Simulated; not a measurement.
Values are calculated unless marked as measured or tabulated.
All-electron atom: neutral indium in [Kr] 4d10 5s2 5p1.

Code: a radial shooting solver on a logarithmic mesh with Libxc functionals. Model: Dirac Kohn-Sham, PBEsol, spin-unpolarised, spherical densities, finite nucleus; open shells are shared between the two j in proportion to 2j + 1; Fermi nuclear charge, rms radius 4.6156 fm.

Energy parts (eV):
total: -160013.676
kinetic: 168115.356
electron-nucleus: -388386.445
Hartree: 64535.063
exchange-correlation: -4277.649

Orbitals (lengths in bohr, moments of r in powers of bohr; <r^-3> diverges for s and p1/2; r(max) is where P^2 peaks):
orbital      occ.  eigenvalue (eV)  <r^-3>     <r^2>   r(max)   <1/r>  small-component weight
1s1/2           2        -27720.28       -  0.001195  0.01922   51.84                3.23e-02
2s1/2           2        -4149.659       -   0.01943   0.1088   11.99                6.81e-03
2p1/2           2        -3870.498       -   0.01446  0.08385   11.98                6.84e-03
2p3/2           4        -3659.797    4017   0.01577  0.08828   11.19                6.54e-03
3s1/2           2        -787.2191       -    0.1391   0.3159   4.225                1.95e-03
3p1/2           2        -674.5248       -    0.1341   0.3022   4.133                1.90e-03
3p3/2           4        -636.4678   738.9    0.1428   0.3123   3.940                1.82e-03
3d3/2           4        -436.9229   115.3    0.1236   0.2564   3.784                1.70e-03
3d5/2           6        -429.1225   107.9    0.1262   0.2594   3.734                1.68e-03
4s1/2           2        -119.4137       -    0.8147   0.7698   1.644                5.17e-04
4p1/2           2         -82.5851       -    0.9298   0.7991   1.525                4.57e-04
4p3/2           4         -75.9098   129.5    0.9944   0.8240   1.462                4.32e-04
4d3/2           4         -19.0997   13.10     1.658   0.9259   1.148                2.82e-04
4d5/2           6         -18.2383   12.09     1.709   0.9361   1.130                2.75e-04
5s1/2           2          -8.2511       -     7.792    2.153  0.4953                5.84e-05
5p1/2    0.333333          -2.7324       -     15.17    2.758  0.3601                2.97e-05
5p3/2    0.666667          -2.4241   5.847     16.79    2.892  0.3416                2.67e-05

The highest occupied level is 5p3/2 at -2.424 eV. The density falls to 0.001 e/bohr^3 at r = 4.62 bohr. Summed over all electrons, <r^2> = 58.68 bohr^2, which gives a Langevin (diamagnetic) susceptibility term of -46.5 x 10^-6 cm^3/mol. The electron density at the nucleus is 1.745e+05 e/bohr^3.

Timing: the calculation behind this took 0.14 s of wall time on one thread (processor not recorded).
